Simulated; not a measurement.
Trial structure: C2H5Si (intended: SMILES [CH2][Si]C), torsions set: C1-Si2-C3-H6 = -60 deg, H4-C1-Si2-C3 = 180 deg.

```xyz
8

C      1.6762    -0.5539     0.0180
Si     0.1073    -0.5180     0.8671
C     -1.3519     0.3145    -0.0532
H      2.5312    -1.0126     0.4950
H      1.9568     0.3019    -0.5841
H     -1.1072     1.3543    -0.2614
H     -1.5363    -0.1850    -1.0024
H     -2.2760     0.2989     0.5209
```
Charge 0, spin multiplicity 2.

Q: Does this structure survive relaxation with PBE/def2-TZVP, unrestricted as run, and what comes out?

A: After 18 energy evaluations the energy has fallen by 12.16 kJ/mol and the intended bonds are there. The end point (Cs): minimum. The set torsions now read 0, -180°.

Final geometry:
Bond lengths (Å): C1–Si2 1.719, C1–H4 1.090, C1–H5 1.095, Si2–C3 1.894, C3–H6 1.101, C3–H7 1.098, C3–H8 1.098; angles (°): Si2–C1–H4 123.2, Si2–C1–H5 120.7, H4–C1–H5 116.1, C1–Si2–C3 123.0, Si2–C3–H6 107.8, Si2–C3–H7 111.1, Si2–C3–H8 111.1, H6–C3–H7 109.2, H6–C3–H8 109.2, H7–C3–H8 108.4.

At the end point <S²> = 0.76. Bonds are judged by distance (1.2 times the sum of covalent radii, 1.32 for bridging hydrogen, 1.5 where pieces are held stiffly; atoms across a flat four-ring of two O, N, S or halogen bridges, and doubly bridged s-block atoms, are not joined).
